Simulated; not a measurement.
Reactions of C$_{3}$H$_{6}$S, SMILES `C=CSC`.

Calculated with an electronic-structure code (gas phase, PBE0-D4/def2-TZVP geometries, no zero-point term in ΔE). CBS: MP2 limit from def2 TZ/QZ plus the TZ coupled-cluster correction, frozen cores. This one scheme is used for every species, atoms too. Open shells (•) are unrestricted, without spin–orbit coupling. Spin–orbit coupling would lower the free atoms: a little for C, S. def2 core potentials past Kr. Bonds to In are less sure, by a few kJ/mol each and by 10 to 20 or more in all where they break to atoms, as the def2 sets lack core-valence functions. Each species was taken in one conformer, which may not be the lowest.

Order these by ΔE at CCSD(T)/CBS, lowest first. (Best estimate.)
A. `C=CSC` → 3 C• + 6 H• + S•
B. `C=CSC` + `[OH][InH2]` → `C=C[O][InH2]` + CH₃SH
C. `C=CSC` → `[CH2]` (triplet) + `C=CS`
D. `C=CSC` + orthosilicic acid → `C=CO[Si](O)(O)O` + CH₃SH
E. `C=CSC` + `F[SiH]` → `C[Si]F` + `C=CS`
F. `C=CSC` → `C=CCS`
G. `C=CSC` → `C/C=C/S`

E (-60.1 kJ/mol), G (-12.5 kJ/mol), F (-0.9 kJ/mol), B (+21.1 kJ/mol), D (+40.5 kJ/mol), C (+432.9 kJ/mol), A (+3833.1 kJ/mol).

Largest T1 diagnostic: 0.017, for `[OH][InH2]`.

Wall-clock times of runs on species here: PBE0-D4/def2-TZVP vibrational analysis (11 runs), 1.9 s to 4.1 min each. They ran on 2 to 4 threads of various AMD EPYC, Arm Neoverse and Intel Xeon processors (where recorded), plus one NVIDIA H100 GPU for one of the runs. Some shared hosts and GPUs; development build.
